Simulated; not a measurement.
The numbers below are computed, except where a source is named.
Zr, 40 electrons, occupied as [Kr] 4d2 5s2 (the NIST ground configuration).

Code: a radial shooting solver on a logarithmic mesh with Libxc functionals. Model: Dirac Kohn-Sham, PBE, spin-unpolarised, spherical densities, finite nucleus; open shells fill j = l - 1/2 first; Fermi nuclear charge, rms radius 4.2694 fm.

Energy parts (eV):
| part | energy |
|---|---|
| total | -97931.597 |
| kinetic | 101202.591 |
| electron-nucleus | -236340.324 |
| Hartree | 40310.466 |
| exchange-correlation | -3104.330 |

Orbitals (lengths in bohr, moments of r in powers of bohr; <r^-3> diverges for s and p1/2; r(max) is where P^2 peaks; r(90%) holds 90 % of the orbital's charge):
orbital	occ.	eigenvalue (eV)	<r^-3>	<r^4>	r(max)	r(90%)
1s1/2	2	-17816.68	-	8.872e-06	0.02414	0.0664
2s1/2	2	-2468.159	-	0.001672	0.1371	0.251
2p1/2	2	-2259.330	-	0.001121	0.1070	0.227
2p3/2	4	-2173.473	2035	0.001242	0.1106	0.233
3s1/2	2	-404.4517	-	0.09052	0.4084	0.679
3p1/2	2	-326.7095	-	0.09611	0.3963	0.690
3p3/2	4	-313.0416	327.8	0.1049	0.4054	0.705
3d3/2	4	-176.0062	46.45	0.1197	0.3459	0.725
3d5/2	6	-173.5095	44.48	0.1232	0.3486	0.730
4s1/2	2	-54.4130	-	4.260	1.079	1.77
4p1/2	2	-33.5976	-	7.033	1.163	2.01
4p3/2	4	-31.8252	42.59	7.726	1.188	2.05
5s1/2	2	-4.4255	-	409.3	3.157	5.55
4d3/2	2	-3.6409	2.483	99.16	1.589	3.80
4d5/2	0	-3.5126	2.350	105.0	1.603	3.86
5p1/2	0	-1.5297	-	1587	4.073	7.79
5p3/2	0	-1.4326	2.331	1758	4.171	7.99

The highest occupied level is 4d3/2 at -3.641 eV. Summed over all electrons, <r^2> = 65.89 bohr^2, which gives a Langevin (diamagnetic) susceptibility term of -52.2 x 10^-6 cm^3/mol.

Run time: the calculation behind this took 0.16 s of wall time on one thread (processor not recorded).
